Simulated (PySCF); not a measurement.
Isomers of C5H5F3O, one GFN2-xTB conformer each. Single-point energies are computed at PBE0/pcSseg-1 (PySCF, gas phase, no added dispersion term), electronic only.

| SMILES | GFN2-xTB relative energy (kcal/mol) |
| --- | --- |
| FC(F)=C(F)[C@@H]1CCO1 | 6.2 |
| C=C/C(=C\F)OC(F)F | 0.0 |
| C=C1[C@@H](F)O[C@@H]1C(F)F | 0.4 |
| C=CC(OCF)=C(F)F | 4.6 |

Conformers: `[F:1][C:2]([F:3])=[C:4]([F:5])[C@@H:6]1[CH2:7][CH2:8][O:9]1` with C2–C4–C6–C7 60°; `[CH2:1]=[CH:2]/[C:3](=[CH:4]\[F:5])[O:6][CH:7]([F:8])[F:9]` with C1–C2–C3–C4 179°, C2–C3–O6–C7 161°, C3–O6–C7–F8 -166°; `[CH2:1]=[C:2]1[C@@H:3]([F:4])[O:5][C@@H:6]1[CH:7]([F:8])[F:9]` with O5–C6–C7–F8 -70°; `[CH2:1]=[CH:2][C:3]([O:4][CH2:5][F:6])=[C:7]([F:8])[F:9]` with C1–C2–C3–O4 1°, C2–C3–O4–C5 -172°, C3–O4–C5–F6 65°.

Question: What does PBE0/pcSseg-1 give for the same structures?

Answer: 
| SMILES | PBE0/pcSseg-1 E (Eh) | PBE0/pcSseg-1 (kcal/mol) | GFN2-xTB (kcal/mol) | point group |
| --- | --- | --- | --- | --- |
| C=C/C(=C\F)OC(F)F | -567.59536 | 0.0 | 0.0 | C1 |
| C=C1[C@@H](F)O[C@@H]1C(F)F | -567.59231 | 1.9 | 0.4 | C1 |
| C=CC(OCF)=C(F)F | -567.57707 | 11.5 | 4.6 | C1 |
| FC(F)=C(F)[C@@H]1CCO1 | -567.56311 | 20.2 | 6.2 | C1 |

Both levels put the same isomer lowest; measured from each level's own lowest isomer, the values differ by up to 14.0 kcal/mol (FC(F)=C(F)[C@@H]1CCO1: 6.2 against 20.2). As drawn, the highest has a four-membered ring, which the lowest lacks. Neighbours under 2.5 kcal/mol apart (C=C/C(=C\F)OC(F)F and C=C1[C@@H](F)O[C@@H]1C(F)F) can change places with a better method, another conformer or zero-point energy.

Question: Which frontier levels, dipoles and rotational constants go with these structures?

Answer: 
```csv
SMILES,"HOMO (eV, PBE0/pcSseg-1)",LUMO (eV),dipole (D),"A, B, C (MHz)"
C=C/C(=C\F)OC(F)F,-7.05,-1.19,1.43,"2208, 1125, 779.4"
C=C1[C@@H](F)O[C@@H]1C(F)F,-8.37,-0.80,1.08,"3060, 1110, 979.9"
C=CC(OCF)=C(F)F,-6.72,-0.80,1.78,"1841, 1531, 896.4"
FC(F)=C(F)[C@@H]1CCO1,-7.28,0.02,2.79,"2670, 1278, 987.7"
```

Question: As an exercise, what shares would exp(−E/RT) give at 2000 K from these electronic energies alone (no entropy, no degeneracies)?

Answer: RT = 3.974 kcal/mol: C=C/C(=C\F)OC(F)F 59.5 %, C=C1[C@@H](F)O[C@@H]1C(F)F 36.8 %, C=CC(OCF)=C(F)F 3.3 %, FC(F)=C(F)[C@@H]1CCO1 0.4 %.

Run times: 4 timed runs behind this (PBE0/pcSseg-1 NMR shielding; inputs of 14 atoms) took 28 to 76 s of wall time each, on one thread of Arm Neoverse N1 or Arm Neoverse V1 (where recorded). Some hosts were shared with other jobs.
